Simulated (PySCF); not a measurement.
Job file and geometry (Å, from GFN2-xTB) of an NMR shielding run on `[PH2][GeH2][CH2]c1cccs1`, C5H9GePS, PySCF, GIAO PBE0/pcSseg-1 NMR shielding, non-relativistic, gas phase; density fitting, a coarse starting grid and PySCF grid level 2 are the driver's defaults:

```
$ OMP_NUM_THREADS=1 python probes_run.py task.json out

{"job": {"kind": "nmr", "xc": "PBE0", "basis": "pcSseg-1"}, "charge": 0, "multiplicity": 1}
P      2.648113     1.133724     0.687433
Ge     2.120472    -0.918937    -0.203952
C      0.253760    -1.549599     0.222038
C     -0.733199    -0.512410    -0.132020
C     -1.334596     0.402569     0.677291
C     -2.176283     1.297936    -0.023500
C     -2.192273     1.063096    -1.357373
S     -1.179718    -0.261978    -1.789430
H      2.238219     0.751110     1.958705
H      1.394694     1.645814     0.378684
H      2.271851    -0.894929    -1.707629
H      3.090509    -1.987925     0.259384
H      0.188684    -1.778022     1.286785
H      0.074056    -2.464883    -0.339673
H     -1.194367     0.427623     1.744557
H     -2.740853     2.080073     0.452113
H     -2.736068     1.578769    -2.123323
```

Question: What does the program print?

Answer: 
```
coarse grid: 68296 points
cycle   1  E = -3011.3696091021  dE =  4.843e-01  |g| = 9.073e-01  |ddm| = 4.150e+00
cycle   2  E = -3011.3241734968  dE =  4.544e-02  |g| = 9.653e-01  |ddm| = 1.182e+00
cycle   3  E = -3011.4375353967  dE = -1.134e-01  |g| = 1.538e-01  |ddm| = 8.685e-01
cycle   4  E = -3011.4427214634  dE = -5.186e-03  |g| = 7.697e-02  |ddm| = 2.818e-01
cycle   5  E = -3011.4442209297  dE = -1.499e-03  |g| = 1.072e-02  |ddm| = 8.836e-02
cycle   6  E = -3011.4442495027  dE = -2.857e-05  |g| = 3.789e-03  |ddm| = 1.621e-02
cycle   7  E = -3011.4442524356  dE = -2.933e-06  |g| = 1.392e-03  |ddm| = 4.618e-03
final grid: 141104 points
cycle   8  E = -3011.4443120782  dE =  1.124e-06  |g| = 2.520e-03  |ddm| = 5.246e-03
cycle   9  E = -3011.4443071656  dE =  4.913e-06  |g| = 4.952e-03  |ddm| = 8.058e-03
cycle  10  E = -3011.4443137895  dE = -6.624e-06  |g| = 3.083e-04  |ddm| = 5.285e-03
cycle  11  E = -3011.4443138139  dE = -2.441e-08  |g| = 4.069e-05  |ddm| = 3.364e-04
cycle  12  E = -3011.4443138142  dE = -3.379e-10  |g| = 5.017e-06  |ddm| = 5.376e-05
converged SCF energy = -3011.4443138142

GIAO shielding tensors (ppm)
atom      isotropic    diamagn.    paramagn.     s11        s22        s33       span
  0 P      642.941     966.606    -323.665    579.281    618.130    731.412    152.131
  1 Ge    1469.884    2756.360   -1286.476   1323.471   1491.737   1594.443    270.972
  2 C      163.048     247.511     -84.463    142.490    166.592    180.061     37.571
  3 C       34.101     263.944    -229.843    -42.224     16.140    128.386    170.611
  4 C       59.170     251.000    -191.829    -19.934     56.296    141.150    161.085
  5 C       55.727     253.784    -198.057    -26.719     44.536    149.364    176.083
  6 C       55.045     262.091    -207.045    -34.436     59.111    140.462    174.898
  7 S      276.825    1058.012    -781.186    124.547    314.909    391.020    266.474
  8 H       31.058      30.612       0.446     25.846     27.525     39.804     13.957
  9 H       30.852      30.743       0.109     23.478     29.872     39.206     15.728
 10 H       27.647      29.450      -1.803     20.415     23.641     38.886     18.472
 11 H       27.277      28.910      -1.633     20.546     21.618     39.667     19.121
 12 H       29.162      31.085      -1.923     24.107     27.725     35.655     11.548
 13 H       28.659      29.989      -1.330     23.412     27.607     34.958     11.546
 14 H       24.971      33.324      -8.353     22.302     23.603     29.007      6.705
 15 H       24.694      30.306      -5.612     21.698     24.903     27.481      5.784
 16 H       24.736      30.824      -6.088     21.754     24.466     27.987      6.233
```

Relativistic effects, spin–orbit coupling among them, are left out; they matter for Ge and for the light atoms bonded to it.

Size and cost of the density-fitted run: 219 basis functions, 55 s wall time on 1 thread of an Arm Neoverse V1, shared host; peak memory 0.97 GiB.
